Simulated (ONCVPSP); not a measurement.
# Building the ONCV potential for iridium (PBE, scalar-relativistic).

ONCVPSP 4.0.1 input, shortened (lines: element, Z, core and valence counts, functional; n l f; lmax; l rc ep ncon nbas qcut; lloc lpopt rc5 dvloc0; l nproj debl; icmod fcfact rcfact), PBE, scalar-relativistic:

```
  Ir 77.00   12    2        4      upf
    1    0    2.00
    2    0    2.00
    2    1    6.00
    3    0    2.00
    3    1    6.00
    3    2   10.00
    4    0    2.00
    4    1    6.00
    4    2   10.00
    4    3   14.00
    5    0    2.00
    5    1    6.00
    5    2    7.00
    6    0    1.50
    3
    0    1.10    0.00    4    7    5.80
    1    2.00    0.03    3    7    3.30
    2    1.90    0.00    4    8    7.20
    3    2.05    0.36    4    7    5.60
    4    3    0.70   -1.00
    0    2    3.70
    1    1    0.90
    2    3    3.20
    3    2    2.90
    3    1.75    1.15
```

All-electron outer shells of the reference configuration (PBE, scalar-relativistic, ld1.x):

| shell | level (eV) | outermost node (bohr) | outermost maximum (bohr) |
| --- | --- | --- | --- |
| 5p | -58.73 | 0.54 | 1.01 |
| 5d | -11.11 | 0.59 | 1.29 |
| 6s | -9.85 | 1.17 | 2.35 |

(1) Is a potential produced?

Answers

(1) No. ONCVPSP 4.0.1 stopped with "oncvpsp: lschvkbb ERROR 1 0 100": the bound-state solver with the separable projectors failed. The 6s radius of 1.10 bohr lies inside the outermost node of the all-electron wave at 1.17 bohr.

The ONCVPSP run behind this lasted 1.5 s of wall time on one thread (processor not recorded).
